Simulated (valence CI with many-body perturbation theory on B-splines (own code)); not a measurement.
Hyperfine factors and g values of Md²⁷⁺

Computed by valence CI with perturbative core correlation (CI+MBPT): six valence electrons over a frozen Dirac-Fock core [Xe] 4f14, a basis of 7 s, 7 p, 8 d, 6 f, 4 g, 1 h functions for each j, with the one-electron correlation potential Σ1, the two-electron term Σ2, the three-electron term Σ3, Breit, model QED; selected CI, second order for the rest, scaled by the run's own slope (own B-spline code, finite nucleus).

The last digits are not significant, and no measured levels were compared; by estimate large intervals hold to a few tenths of a per cent, small ones and those within an open d or f shell to about a per cent. Not all symmetries were solved, so the list stops early. Among the levels kept, up to 530 cm⁻¹ of a level comes from second order outside the variational space, and about a tenth of that is noise between levels of different J, which matters for small intervals. Only levels of the ground parity were solved; by the run's estimate the other parity begins above the list, which can be wrong where configurations are misplaced.

A/g_I is the dipole constant over the nuclear g factor μ/I (μ in nuclear magnetons, uniformly magnetised nucleus), B/Q the quadrupole constant per barn. Both hold the static response of the core; the bare values leave it out. Large factors of s and p1/2 electrons are usually good to 5 to 10 %; those of open d and f shells near neutrality can be off by tens of per cent, and small factors of p3/2, d and f electrons come from cancelling terms and can be off by a factor of two or in sign, in half-filled shells by more. B is blank for J = 1/2, where it vanishes, and for nearly pure S terms. Energies count from the lowest level. Levels with J = 0 are left out.

Levels are named by their leading jj configuration (3d3/2^4 stands for four electrons in 3d with j = 3/2), which in mixed levels can hold well under half, so a name can repeat and another be missing.

```csv
Level,E (cm⁻¹),g,A/g_I (MHz),A/g_I bare,B/Q (MHz/b),B/Q bare
(5d3/2^4 5d5/2^2) J=4,0.0,1.244,4940,7080,14300,12700
(5d3/2^4 5d5/2^2) J=2,14993,1.262,4670,6990,-8600,-7610
(5d3/2^3 5d5/2^3) J=3,139360,1.350,1260,4000,-766,-844
(5d3/2^3 5d5/2^3) J=4,143210,1.186,5900,7450,14300,13200
```

The calculation behind this took 36 min (wall time) on one thread of Intel Xeon at 2.3 GHz. The host was shared, so the time is rough.
